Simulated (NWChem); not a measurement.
System: AlAsH$_{6}$; SMILES of its parts [AlH3].[AsH3]

```xyz
8

Al     0.0000     0.0000    -1.8554
H     -0.0195     1.5909    -2.0318
H      1.3875    -0.7785    -2.0318
H     -1.3680    -0.8123    -2.0318
As     0.0000     0.0000     0.7768
H     -1.1494     0.6308     1.5265
H      1.1210     0.6800     1.5265
H      0.0284    -1.3108     1.5265
```
Atoms are numbered in this order, from 1.

Results from NWChem. Medium grid unless said otherwise, to which SCAN and Minnesota functionals are sensitive. The geometry was optimised at PBE0/def2-SVP. Hybrids' shares of exact exchange are those that their runs print; pure functionals count as 0. The functionals differ in more than this share.

| row | share of exact exchange | highest occupied level (eV) |
|---|---|---|
| PBE/def2-SVP | 0.00 | -6.58 |
| BP86/def2-SVP | 0.00 | -6.70 |
| B3LYP/def2-SVP | 0.20 | -7.64 |
| PW6B95/def2-SVP | 0.28 | -7.91 |
| M05-2X/def2-SVP | 0.56 | withheld |

### Question
Fit a straight line of the last column on the one before it, predict the withheld value, and compare with the run.

### Answer

1. Means of the 4 shown rows: x = 0.120, y = -7.208. Slope Σ(x − x̄)(y − ȳ)/Σ(x − x̄)² = -0.2832/0.06080 = -4.658; intercept -6.649.
2. The shown rows scatter about the line by 0.056 (root mean square); the largest residual is +0.07, at PBE/def2-SVP.
3. At x = 0.56 (M05-2X/def2-SVP; beyond the shown range) the line gives -9.26.
4. The run gives -9.06, +0.20 from the line, 3.5 times the scatter.
